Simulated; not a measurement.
Consider the hydrogenolysis of a B–C bond: `CBN[SiH2]C` + H₂ → `BN[SiH2]C` + CH₄.

Isolated molecules relaxed with PBE0-D4/def2-TZVP; ΔE leaves out vibrations. CCSD(T)/CBS adds triple-zeta CCSD(T) − MP2 to the extrapolated MP2 energy (def2 sets, frozen cores). This one scheme is used for every species. Functionals use def2-TZVPP. HSE06 is defined as in plane-wave codes. Each species was taken in one conformer, which may not be the lowest.

| level | ΔE (kcal/mol) | difference from CCSD(T)/CBS |
| --- | --- | --- |
| PBE-D4 | -4.5 | 1.0 |
| revPBE-D4 | -3.6 | 1.9 |
| BLYP-D4 | -5.4 | 0.1 |
| PBE0-D4 | -5.2 | 0.3 |
| r2SCANh-D4 | -5.1 | 0.4 |
| HSE06-D4 | -5.2 | 0.3 |
| ωB97M-V | -5.5 | 0.0 |
| PBE | -6.2 | -0.7 |
| revPBE | -7.4 | -1.9 |
| r2SCANh | -5.6 | -0.1 |
| CAM-B3LYP | -8.0 | -2.5 |
| MP2/def2-SVP | -6.3 | -0.8 |
| CCSD/def2-SVP | -7.9 | -2.4 |
| CCSD(T)/def2-SVP | -7.2 | -1.7 |
| MP2/def2-TZVPP | -5.2 | 0.3 |
| HF/CBS(def2) | -11.3 | -5.8 |
| CCSD(T)/CBS | -5.5 | 0 |

(1) What do rigid-rotor, harmonic-oscillator terms from PBE0-D4/def2-TZVP frequencies (298.15 K, 1 bar) make of the CCSD(T)/CBS value? (An estimate is asked.)

Largest T1 diagnostic among the species: 0.012.

Answers

(1) The program gave: ΔZPE = +3.9 kcal/mol, ΔH = -2.3 kcal/mol, ΔS = 24 J/(mol·K), ΔG = -4.0 kcal/mol. Modes under 50 cm⁻¹ make the entropy rough.

Leaving LDA and LC-ωPBE aside and taking each functional with its dispersion term where it has one, the values, not all of them listed here, spread over 3.9 kcal/mol, from B2PLYP to revPBE-D4. LDA lies +2.8 kcal/mol from PBE without D4. At CCSD(T), def2-SVP lies −1.7 kcal/mol from the extrapolated value and def2-TZVPP −0.5 kcal/mol.

CCSD(T)/CBS has its own doubt, a few kJ/mol and more with outer-core shells, so smaller differences from it don't rank the levels.

Wall-clock times of runs on species here (2 to 15 atoms): BLYP-D4/def2-TZVPP single point (4 runs), 0.1 to 3.6 s each on 2 to 4 threads; CCSD(T)/def2-TZVPP single point (4 runs), 0.1 s to 13 min each on 2 to 4 threads, plus one NVIDIA H100 GPU for one of the runs; CCSD(T)/def2-SVP single point (4 runs), 0.1 to 7.5 s each on 2 to 4 threads; PBE0-D4/def2-TZVP vibrational analysis (4 runs), 0.15 s to 3.8 min each on 2 to 4 threads. The processor was Arm Neoverse V2 (where recorded). Some hosts and some GPUs were shared, and the program was a development build.
